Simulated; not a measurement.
Results of a calculation; reference values are marked as such.
Problem. The mean radii <r> (bohr) of the occupied orbitals of an atom or ion are listed with their occupations. Level of theory: scalar-relativistic Kohn-Sham, PBE, spin-unpolarised, spherical densities, point nucleus (a radial shooting solver on a logarithmic mesh with Libxc functionals).

orbital  occ.      <r>
1s          2  0.01339
2s          2  0.05520
2p          4  0.05123

Name the element and its charge.

Solution. Z = 93, neptunium, charge +85: Np85+ in [He] 2s2 2p4. The 1s radius gives Z: for a bare nucleus <r> = (2 gamma + 1)/(2Z) with gamma = sqrt(1 - (Z/c)^2), 0.01327 bohr for Z = 93, and screening makes it slightly larger (0.01339 here). The occupations add up to 8, and the charge is Z minus that.

The run behind this took 0.04 s of wall time on one thread (processor not recorded).
